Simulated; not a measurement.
CH6ClGeN, SMILES `[CH3][GeH]([NH2])[Cl]`. Charge 0, multiplicity 1.

```json
{"atom": "C1", "x (Å)": "-1.0408", "y (Å)": "0.9430", "z (Å)": "0.4931"}
{"atom": "Ge2", "x (Å)": "-0.0687", "y (Å)": "-0.6561", "z (Å)": "0.0042"}
{"atom": "N3", "x (Å)": "1.2615", "y (Å)": "-0.2303", "z (Å)": "-1.1663"}
{"atom": "Cl4", "x (Å)": "0.7211", "y (Å)": "-1.4878", "z (Å)": "1.8641"}
{"atom": "H5", "x (Å)": "-0.3600", "y (Å)": "1.6598", "z (Å)": "0.9538"}
{"atom": "H6", "x (Å)": "-1.4870", "y (Å)": "1.3914", "z (Å)": "-0.3956"}
{"atom": "H7", "x (Å)": "-1.8250", "y (Å)": "0.6971", "z (Å)": "1.2088"}
{"atom": "H8", "x (Å)": "-0.8995", "y (Å)": "-1.7842", "z (Å)": "-0.6196"}
{"atom": "H9", "x (Å)": "1.7999", "y (Å)": "-1.0171", "z (Å)": "-1.5011"}
{"atom": "H10", "x (Å)": "1.8985", "y (Å)": "0.4842", "z (Å)": "-0.8413"}
```

Question: List the harmonic frequencies (cm⁻¹, unscaled) at PBE0-D4/def2-TZVP. (Estimate.)

Answer: The calculation gave: 121, 159, 182, 200, 246, 394, 566, 622, 634, 706, 736, 822, 851, 925, 1268, 1449, 1453, 1586, 2175, 3068, 3161, 3168, 3562, 3656.

Question: Is this a minimum?

Answer: Yes, all 24 modes are real.

Question: Give the ideal-gas thermochemistry at 298.15 K and 1 bar (rigid rotor, harmonic oscillator; point group C1, symmetry number 1).

Answer: Zero-point energy 189.6 kJ/mol; H(298) − E = 210.5 kJ/mol; entropy 346.7 J/(mol·K), of which translation 170.5, rotation 112.2, vibration 63.9; G(298) − E = 107.2 kJ/mol.

Question: And at 400, 500, 600, 800 and 1000 K?

Answer: 
```tsv
T (K)	H − E (kJ/mol)	S (J/mol/K)	G − E (kJ/mol)
400	222.3	380.6	70.1
500	235.5	409.9	30.5
600	249.9	436.1	-11.8
800	281.5	481.5	-103.7
1000	316.0	520.0	-203.9
```

Wall times of runs on this molecule (10 atoms): PBE0-D4/def2-TZVP relaxation, 1.7 min; PBE0-D4/def2-TZVP vibrational analysis, 2.4 min. They ran on 4 threads of Arm Neoverse V1. The hosts were shared with other jobs. The program was a development build.
